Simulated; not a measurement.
Results of a calculation; reference values are marked as such.
Species: neutral thorium. Configuration: [Rn] 7s2 7p2 (not the ground configuration).

Level of theory: scalar-relativistic Kohn-Sham, exchange-only LDA, spin-polarised, spherical densities, finite nucleus; open shells are filled with parallel spins first (spin-orbit coupling, left out, can overturn this in heavy ions); Fermi nuclear charge, rms radius 5.7848 fm (a radial shooting solver on a logarithmic mesh with Libxc functionals).

Energy parts (eV):
part                   energy
total              -718666.61
kinetic             836732.97
electron-nucleus  -1811766.73
Hartree             268076.22
exchange            -11709.06

Orbitals (lengths in bohr, moments of r in powers of bohr; <r^-3> diverges for s and p1/2; r(90%) holds 90 % of the orbital's charge):
| orbital | occ. | eigenvalue (eV) | <r> | r(90%) | <r^-3> | <1/r> |
|---|---|---|---|---|---|---|
| 1s up | 1 | -109830.2 | 0.01411 | 0.0261 | - | 117.8 |
| 1s down | 1 | -109830.2 | 0.01411 | 0.0261 | - | 117.8 |
| 2s up | 1 | -20372.86 | 0.05927 | 0.0925 | - | 27.76 |
| 2s down | 1 | -20372.86 | 0.05927 | 0.0925 | - | 27.76 |
| 2p up | 3 | -17069.72 | 0.05488 | 0.0897 | 43240 | 23.48 |
| 2p down | 3 | -17069.71 | 0.05488 | 0.0897 | 43240 | 23.48 |
| 3s up | 1 | -5108.598 | 0.1529 | 0.225 | - | 10.25 |
| 3s down | 1 | -5108.593 | 0.1529 | 0.225 | - | 10.25 |
| 3p up | 3 | -4185.843 | 0.1566 | 0.234 | 10400 | 9.041 |
| 3p down | 3 | -4185.838 | 0.1566 | 0.234 | 10400 | 9.041 |
| 3d up | 5 | -3353.575 | 0.1422 | 0.220 | 1179 | 8.412 |
| 3d down | 5 | -3353.570 | 0.1422 | 0.220 | 1179 | 8.412 |
| 4s up | 1 | -1286.014 | 0.3321 | 0.475 | - | 4.468 |
| 4s down | 1 | -1286.006 | 0.3321 | 0.475 | - | 4.468 |
| 4p up | 3 | -984.0746 | 0.3568 | 0.515 | 2701 | 3.951 |
| 4p down | 3 | -984.0666 | 0.3568 | 0.515 | 2701 | 3.951 |
| 4d up | 5 | -669.8358 | 0.3709 | 0.549 | 277.6 | 3.569 |
| 4d down | 5 | -669.8271 | 0.3709 | 0.549 | 277.6 | 3.569 |
| 4f up | 7 | -333.1495 | 0.3703 | 0.576 | 61.17 | 3.220 |
| 4f down | 7 | -333.1405 | 0.3703 | 0.576 | 61.17 | 3.220 |
| 5s up | 1 | -286.5491 | 0.6973 | 0.985 | - | 1.998 |
| 5s down | 1 | -286.5297 | 0.6973 | 0.985 | - | 1.998 |
| 5p up | 3 | -194.1807 | 0.7850 | 1.12 | 622.0 | 1.727 |
| 5p down | 3 | -194.1590 | 0.7849 | 1.12 | 622.0 | 1.727 |
| 5d up | 5 | -94.6520 | 0.9296 | 1.36 | 51.15 | 1.420 |
| 5d down | 5 | -94.6194 | 0.9295 | 1.35 | 51.16 | 1.421 |
| 6s up | 1 | -49.8117 | 1.527 | 2.16 | - | 0.8614 |
| 6s down | 1 | -49.7299 | 1.527 | 2.16 | - | 0.8615 |
| 6p up | 3 | -26.9686 | 1.854 | 2.66 | 107.1 | 0.6975 |
| 6p down | 3 | -26.8607 | 1.849 | 2.65 | 107.5 | 0.6989 |
| 6d up | 0 | -5.7007 | 2.878 | 4.36 | 4.792 | 0.4458 |
| 6d down | 0 | -5.2231 | 2.763 | 4.13 | 5.217 | 0.4624 |
| 7s up | 1 | -6.3537 | 3.797 | 5.47 | - | 0.3318 |
| 7s down | 1 | -5.3749 | 3.670 | 5.28 | - | 0.3459 |
| 7p up | 2 | -2.4892 | 5.183 | 7.56 | 11.22 | 0.2402 |
| 7p down | 0 | -1.1778 | 5.264 | 7.90 | 11.87 | 0.2416 |

The highest occupied level is 7p up at -2.489 eV. The configuration is held as typed, so some empty levels lie below it. Spin moment in Bohr magnetons: 2. Summed over all electrons, <r^2> = 140.7 bohr^2, which gives a Langevin (diamagnetic) susceptibility term of -111 x 10^-6 cm^3/mol. The spin density at the nucleus is -21.40 e/bohr^3 (1s -0.27, 2s 0.04, 3s 0.04, 4s 0.00, 5s -0.05, 6s -0.56, 7s -20.60).

The calculation behind this took 0.33 s of wall time on one thread (processor not recorded).
